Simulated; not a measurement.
Reactions of CH₅GeN, SMILES `C=[N][GeH3]`.

Computed with an electronic-structure code on PBE0-D4/def2-TZVP structures; ΔE is electronic, products minus reactants. CCSD(T)/CBS adds triple-zeta CCSD(T) − MP2 to the extrapolated MP2 energy (def2 sets, frozen cores). This one scheme is used for every species, atoms too. Functionals use def2-TZVPP. Open shells (•) are unrestricted, without spin–orbit coupling. Spin–orbit coupling would lower the free atoms: a little for C; clearly for Ge. Bonds to Ge are less sure, by a few kJ/mol each and by 10 to 20 or more in all where they break to atoms, as the def2 sets lack core-valence functions. Scalar relativity is left out up to krypton. One conformer a species, not always the lowest.

```
                                                          reaction  CCSD(T)/CBS(def2) (kJ/mol)
     `C=[N][GeH3]` + `C[SiH](F)F` → `F[SiH](F)[CH2][GeH3]` + `C=N`                           5
                     `C=[N][GeH3]` + `OBF` → `FB[O][GeH3]` + `C=N`                           ?
`C=[N][GeH3]` + `C=C[SiH](O)O` → `O[SiH](O)/C=[CH]\[GeH3]` + `C=N`                           ?
          `C=[N][GeH3]` + `C[S][AlH2]` → `C[S][AlH][GeH3]` + `C=N`                         -37
                        `C=[N][GeH3]` + H₂S → `[SH][GeH3]` + `C=N`                         -45
                              `C=[N][GeH3]` → C• + Ge• + 5 H• + N•                        2604
                                  `C=[N][GeH3]` → `C=N` + `[GeH2]`                         167
             `C=[N][GeH3]` + `CC(O)=S` → `CC(=S)[O][GeH3]` + `C=N`                           0
```

(1) Fill in the missing values. (An estimate is asked.)

Largest T1 diagnostic: 0.017, for `CC(O)=S`.

Results:

(1) The program gave: `C=[N][GeH3]` + `OBF` → `FB[O][GeH3]` + `C=N`: -26.8 kJ/mol; `C=[N][GeH3]` + `C=C[SiH](O)O` → `O[SiH](O)/C=[CH]\[GeH3]` + `C=N`: +16.6 kJ/mol.

Wall times of runs on species here (3 to 14 atoms): PBE0-D4/def2-TZVPP single point (15 runs), 0.25 to 17 s each on 2 to 4 threads, plus one NVIDIA H100 GPU for one of the runs; PBE0-D4/def2-TZVP vibrational analysis (12 runs), 2.9 s to 4.2 min each on 2 to 4 threads. They ran on various AMD EPYC, Arm Neoverse and Intel Xeon processors (where recorded). Some hosts and some GPUs were shared, and the program was a development build.
